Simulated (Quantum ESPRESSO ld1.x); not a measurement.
Am III, 93 electrons, occupied as [Rn] 5f5 7s2 (not the ground configuration).

Method: scalar-relativistic Kohn-Sham, LDA (Slater exchange, VWN5 correlation), spin-unpolarised, spherical densities, point nucleus; computed with ld1.x of Quantum ESPRESSO 7.5.

Energy parts (hartree):
| part | energy |
|---|---|
| total | -30374.477 |
| kinetic | 36290.976 |
| electron-nucleus | -77346.196 |
| Hartree | 11165.392 |
| exchange-correlation | -484.650 |

Orbitals (lengths in bohr, moments of r in powers of bohr):
orbital  occ.  eigenvalue (hartree)      <r>
1s          2              -4615.56  0.01299
2s          2              -874.533  0.05455
2p          6              -717.756  0.05133
3s          2              -223.803   0.1409
3p          6              -180.662   0.1459
3d         10              -145.225   0.1329
4s          2              -58.7849   0.3040
4p          6              -44.7207   0.3291
4d         10              -31.2658   0.3407
4f         14              -17.2284   0.3338
5s          2              -13.9957   0.6248
5p          6              -9.55599   0.7051
5d         10              -5.07291   0.8198
6s          2              -2.75472    1.352
6p          6              -1.65297    1.654
5f          5              -1.00010    1.201
7s          2              -0.67537    3.162
6d          0              -0.67397    2.422
7p          0              -0.45011    3.989

The highest occupied level is 7s at -18.378 eV. The density falls to 0.001 e/bohr^3 at r = 4.55 bohr.

Run time: the calculation behind this needed 1.7 s on one thread (processor not recorded).
